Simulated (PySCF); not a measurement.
Isomers of C8H7F3O2, from PBE0-D3(BJ)/def2-SVP geometry optimisation, gas phase (PySCF). One conformer each, no zero-point energy, no frequencies.

Question: Which is lower in electronic energy at this level?
A. `[CH2:1]=[C:2]1[CH:3]=[CH:4]/[C:5]1=[C:6](/[O:7][CH3:8])[O:9][C:10]([F:11])([F:12])[F:13]` with C5–C6–O7–C8 -133°, C5–C6–O9–C10 -96°: A = 1298, B = 584.0, C = 451.0 MHz, dipole 1.53 D
B. `[OH:1][CH2:2][c:3]1[cH:4][cH:5][c:6]([O:7][C:8]([F:9])([F:10])[F:11])[cH:12][cH:13]1` with H–O1–C2–C3 57°, O1–C2–C3–C4 30°, C5–C6–O7–C8 7° (4-(trifluoromethoxy)benzyl alcohol): A = 2294, B = 359.8, C = 331.2 MHz, dipole 1.84 D

Answer: B. That is 4-(trifluoromethoxy)benzyl alcohol, `c1(OC(F)(F)F)ccc(cc1)CO`, 70.7 kcal/mol below the other.

| SMILES | mapped SMILES | E (Eh) | relative (kcal/mol) | relative (kJ/mol) | dipole (D) |
| --- | --- | --- | --- | --- | --- |
| OCc1ccc(OC(F)(F)F)cc1 | [OH:1][CH2:2][c:3]1[cH:4][cH:5][c:6]([O:7][C:8]([F:9])([F:10])[F:11])[cH:12][cH:13]1 | -757.70521 | 0.0 | 0.0 | 1.84 |
| C=C1C=C/C1=C(/OC)OC(F)(F)F | [CH2:1]=[C:2]1[CH:3]=[CH:4]/[C:5]1=[C:6](/[O:7][CH3:8])[O:9][C:10]([F:11])([F:12])[F:13] | -757.59251 | 70.7 | 295.9 | 1.53 |

As drawn, the lower has an aromatic ring and an O–H bond, which the higher lacks; the higher has a four-membered ring and a C=C bond outside aromatic rings, which the lower lacks.

Time and hardware: of two timed runs behind this (PBE0-D3(BJ)/def2-SVP geometry optimisation; inputs of 20 atoms), the shorter took 3.9 min of wall time and the longer 4.6 min, on one thread of Intel Xeon Platinum 8488C. The hosts were shared with other jobs, which can slow a run.
